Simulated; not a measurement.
# Reading a saddle point

A first-order saddle point of SiH3F3, closed shell, PBE0-D4/def2-TZVP, with one imaginary mode of 1031i cm⁻¹:

```xyz
7
angstrom
Si -0.3685 -0.1373 -0.1604
H 1.2888 -0.2799 -0.2025
F -0.3568 -1.3004 -1.2608
F -0.9876 -0.8662 1.0939
H -1.1507 0.8978 -0.8342
H 1.1777 0.4864 0.4155
F 0.3972 1.1997 0.9485
```

Computed with an electronic-structure code (basis: def2-TZVPP and def2-QZVPP); correlated methods freeze the cores. Extrapolation: Hartree–Fock as exp(−7.88 √X), correlation as X^−2.97.

(1) Which contacts change along the imaginary mode, and what lies on either side? (A judgement: the text doesn't fix the answer.)

(2) Which side is lower, and how far does the saddle lie above each? (Judge from chemistry; the value comes from the calculation.)

T1 diagnostic: at most 0.013. The end structure is not quite a true minimum (one mode of 31i cm⁻¹).

Results:

(1) The calculation gives: The step is SiH₂F₂ ([F][SiH2][F]) + HF → SiHF₃ ([F][SiH]([F])[F]) + H₂, with the molecules in contact on both sides. Shortening one way: Si1–F7, H2–H6; lengthening the same way: Si1–H2, H6–F7.
```csv
pair,one side (Å),saddle (Å),other side (Å)
Si1–F7,3.47,1.90,1.57
H2–H6,3.28,0.99,0.75
Si1–H2,1.47,1.66,3.47
H6–F7,0.93,1.18,3.14
```

(2) Computed: The side with Si1–F7, H2–H6 short is lower by 1.309 eV; the saddle lies 2.752 eV above it and 1.443 eV above the other (CCSD(T) at an estimated basis limit (MP2 extrapolated from triple and quadruple zeta, plus CCSD(T) − MP2 in triple zeta); electronic energies).

Labels in which every atom is bracketed show which atoms are joined, not bond orders.

For scale, one of the runs: CCSD(T)/def2-TZVPP, 177 basis functions, launched by `dft run in.yaml --threads 2 --pin off --events-out ev --progress --plain --max-ram 4352MiB`. The run took 61 s on 2 CPU threads of an Arm Neoverse V1 (shared host), with 1.7 GiB of host memory at its peak.
